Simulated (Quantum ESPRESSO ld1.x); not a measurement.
Results of a calculation; reference values are marked as such.
Cm4+, configuration [Hg] 5f6 6p5 6d1 (not the ground configuration). Level of theory: Dirac Kohn-Sham, OLYP, spin-unpolarised, spherical densities, point nucleus; open shells are shared between the two j in proportion to 2j + 1 (ld1.x of Quantum ESPRESSO 7.5).

Radial electron density D(r) = 4 pi r^2 rho(r):

r (bohr)   D(r) (e/bohr)
0.0009835          28.97
0.001154           35.21
0.001344           42.14
0.001577           50.60
0.00185            60.28
0.002171           71.15
0.002528           82.47
0.002967           95.18
0.003481           108.3
0.004085           121.1
0.004756           132.4
0.005581           142.3
0.00655            149.4
0.007686           152.7
0.008948           152.1
0.0105             148.0
0.01232            141.7
0.01446            135.6
0.01683            132.9
0.01976            136.0
0.02318            146.2
0.02721            161.8
0.03167            177.1
0.03717            187.0
0.04362            185.6
0.05118            173.4
0.05959            159.1
0.06992            152.4
0.08206            160.5
0.09629            176.8
0.1121             184.3
0.1316             170.9
0.1544             141.7
0.1812             119.2
0.2109             119.0
0.2475             132.0
0.2904             133.4
0.3408             110.8
0.3968             79.04
0.4656             55.03
0.5464             46.56
0.6412             44.06
0.7465             38.70
0.876              29.76
1.028              21.54
1.206              15.89
1.404              11.96
1.648              8.219
1.934              4.864
2.27               2.401
2.642              1.049
3.101             0.3839
3.639             0.1223
4.27             0.03182
4.971           0.006686
5.834          0.0008851

D(r) has 4 maxima, at r = 0.00806, 0.0396, 0.111, 0.272 bohr, and minima at 0.0170, 0.0694, 0.195 bohr, inside which lie 2.09, 10.81, 30.15 electrons.

Run time: the run behind this took 0.92 s (wall time) on one thread (processor not recorded).
